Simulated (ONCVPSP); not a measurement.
# PBE ONCV dataset for radium, fully relativistic all-electron reference.

```json
{
 "Element": "Ra (Z = 88)",
 "Generator": "ONCVPSP 4.0.1",
 "Type": "optimised norm-conserving Vanderbilt (ONCV)",
 "Functional": "PBE",
 "Relativity": "fully relativistic",
 "Frozen core": "[Xe] 4f14 5d10 6s2",
 "Valence charge": "8",
 "Reference configuration": "6p6 7s2",
 "Partial waves": "7s: rc 3.75 bohr, ncon 3, nbas 6, qcut 1.5 1/bohr, 1 projector; 6p: rc 2.15 bohr, ncon 4, nbas 8, qcut 4 1/bohr, 1 projector; d scattering state at 0.03 Ha: rc 2.15 bohr, ncon 4, nbas 9, qcut 5 1/bohr, local",
 "Local potential": "the d channel",
 "Core correction": "Teter function, fcfact 2.5, rcfact 1.15"
}
```

Open shells are filled in proportion to 2j + 1.

In the d channel the program set the typed energies aside and used 0.050 Ha (j = l + 1/2; the other j can differ).

All-electron outer shells of the reference configuration (PBE, scalar-relativistic, ld1.x):

| shell | level (eV) | outermost node (bohr) | outermost maximum (bohr) |
| --- | --- | --- | --- |
| 6p | -16.58 | 0.98 | 1.84 |
| 7s | -3.28 | 2.00 | 4.10 |

Calculated quality:

```json
{"Cutoffs needed": "13 Ha and 41 Ha (the cutoffs (Ha) at which the residual kinetic energy of the hardest occupied pseudo-wave falls to 1 and 0.1 mHa per electron)", "Ghost test": "ghosts flagged at negative energy: s at -30.9 eV; no localised positive-energy state flagged; a true bound ghost makes a file unfit for plane-wave use", "Configuration tests": "2 of 4 tests not solved or not reliable", "rms error of d²Exc/dni dnj": "6.15 mHa without and 4.76 mHa with the model core"}
```

Generation and tests took about 5.2 s on one core of a shared server CPU.
